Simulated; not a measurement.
Q: These are the eigenvalues of the occupied orbitals of an atom or ion with whole-number occupations (eV). Method: Dirac Kohn-Sham, LDA (Slater exchange, Perdew-Wang correlation), spin-unpolarised, spherical densities, finite nucleus; Fermi nuclear charge, rms radius of each element as measured or else 0.836 A^(1/3) + 0.57 fm; computed with a radial shooting solver on a logarithmic mesh with Libxc functionals.

1s1/2: -135016.7
2s1/2: -25848.59
2p1/2: -25023.29
2p3/2: -19762.97
3s1/2: -6658.735
3p1/2: -6272.540
3p3/2: -5040.663
3d3/2: -4426.267
3d5/2: -4185.715
4s1/2: -1760.497
4p1/2: -1581.330
4p3/2: -1249.780
4d3/2: -964.4762
4d5/2: -904.9477
4f5/2: -528.6710
4f7/2: -512.3521
5s1/2: -406.1077
5p1/2: -332.7418
5p3/2: -247.9292
5d3/2: -140.1013
5d5/2: -127.5054
6s1/2: -62.7555
6p1/2: -41.1495
6p3/2: -28.1428
5f5/2: -11.7194
5f7/2: -10.0953
7s1/2: -9.6542

Which element is it, and in what charge state? The configuration may be excited. Open shells, if any, are shared by 2j + 1.

A: Z = 98, californium, charge +1: Cf+ in [Rn] 5f10 7s1. The list shows which subshells hold electrons but not how many an open one holds; the 1s level, -4961.8 hartree, gives Z - s = 99.6 by -(Z - s)^2/2, which with screening and relativity narrows Z to a few neighbours, and the depths of the outer levels then fix element, charge and occupations together.

Cost: the run behind this needed 0.27 s of wall time on one thread (processor not recorded).
